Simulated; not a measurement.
Cu(CO)Cl (CuCClO), relaxed as a singlet with RKS r2SCAN-D4/def2-TZVP, starting from the GFN2-xTB geometry. Force threshold 0.02 eV/Å.

Start:

```csv
atom,x (Å),y (Å),z (Å)
Cu1,0.634,-0.192,-0.017
C2,-1.044,0.334,0.010
O3,-2.130,0.663,0.046
Cl4,2.540,-0.805,-0.040
```

(1) Estimate the energy that the relaxation releases and the steps that it takes.

(2) Does the start keep its bonding and symmetry?

(3) Predict the relaxed structure.

## Answers

(1) 3.1 kJ/mol, in 5 steps; 8 s on 4 threads of Arm Neoverse V2 on a shared host. No frequencies were taken in this run, so the end may be a saddle point.

(2) By distances, no bond broke or formed. The bond that changes most is Cu1–Cl4, from 2.00 to 2.06 Å (atoms count from 1). Point group C∞v at the start, C∞v at the end, both within 0.05 Å.

(3) 
```xyz
4

Cu    0.624   -0.196   -0.011
C    -1.066    0.336    0.019
O    -2.147    0.676    0.038
Cl    2.590   -0.815   -0.045
```
Bond lengths: 1 × C–Cu 1.77 Å; 1 × C–O 1.13 Å; 1 × Cl–Cu 2.06 Å.
